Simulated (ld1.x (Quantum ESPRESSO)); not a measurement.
## A failed generation for Am

Input:

```
&input
   title='Am', zed=95., rel=1, dft='PBESOL', iswitch=3,
   config='[Rn] 5f7 6d0 7s2 7p0',
   nld=4, rlderiv=3.50, eminld=-6.0, emaxld=5.0, deld=0.02
 /
 &inputp
   pseudotype=1, tm=.true., lloc=0,
   nlcc=.false.,
   file_pseudopw='Am.pp', file_wfcaegen='ae.wfc', file_wfcncgen='nc.wfc'
 /
4
6P  2  1   6.00   0.00  3.22  3.22  0.0
6D  3  2   0.00   0.00  2.86  2.86  0.0
5F  4  3   7.00   0.00  1.30  1.30  0.0
6S  1  0   2.00   0.00  2.08  2.08  0.0
 &test
   configts(1)='5f7 6s2 6p6 6d0 7s2 7p0'
 /
```

```bash
ld1.x < Am.in > Am.out
```

End of the output:

```
     s(7P/7P) =  1.000000  <r> =   6.3425  <r2> =   46.6379  r(max) =   5.0588

     ------------------------ End of All-electron run ------------------------

     Computing logarithmic derivative in   3.49870

       Warning: n=2, l=0 expected 1 nodes, found 0
       Setting wfc to zero for this iteration
       (This warning will only be printed once per wavefunction)

 %%%%%%%%%%%%%%%%%%%%%%%%%%%%%%%%%%%%%%%%%%%%%%%%%%%%%%%%%%%%%%%%%%%%%%%%%%%%%%
     Error in routine run_pseudo (1):
     Errors in PS-KS equation
 %%%%%%%%%%%%%%%%%%%%%%%%%%%%%%%%%%%%%%%%%%%%%%%%%%%%%%%%%%%%%%%%%%%%%%%%%%%%%%

     stopping ...
```

Why did it fail, and what change makes it run?

The run stopped because the pseudo-atom solver did not find the valence states with the expected number of nodes, which is the usual sign of a ghost state. A run that differs only in the following succeeds: all radii scaled by about 0.84 (s 1.75, p 2.70, d 2.40, f 1.10 bohr). Other answers can fit too; this one was computed.

Of two timed runs behind this (1 unconverged or failed), the shorter lasted 0.91 s of wall time and the longer 9.2 s, on one thread (processor not recorded). The version of Quantum ESPRESSO was 7.5.
